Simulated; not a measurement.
Question: These are the eigenvalues of the occupied orbitals of an atom or ion with whole-number occupations (eV). Method: Dirac Kohn-Sham, LDA (Slater exchange, Perdew-Wang correlation), spin-unpolarised, spherical densities, point nucleus; computed with a radial shooting solver on a logarithmic mesh with Libxc functionals.

orbital  eigenvalue
1s1/2     -114244.3
2s1/2     -24743.15
2p1/2     -24034.47
2p3/2     -20575.74
3s1/2     -9125.755
3p1/2     -8830.847
3p3/2     -7968.752
3d3/2     -7539.352
3d5/2     -7355.831
4s1/2     -4620.290

Which element is it, and in what charge state? The configuration may be excited. Open shells, if any, fill j = l - 1/2 first.

Answer: Z = 90, thorium, charge +64: Th64+ in [Ar] 3d6 4s2. The list shows which subshells hold electrons but not how many an open one holds; the 1s level, -4198.4 hartree, gives Z - s = 91.6 by -(Z - s)^2/2, which with screening and relativity narrows Z to a few neighbours, and the depths of the outer levels then fix element, charge and occupations together.

Time and hardware: the run behind this took 0.09 s (wall time) on one thread (processor not recorded).
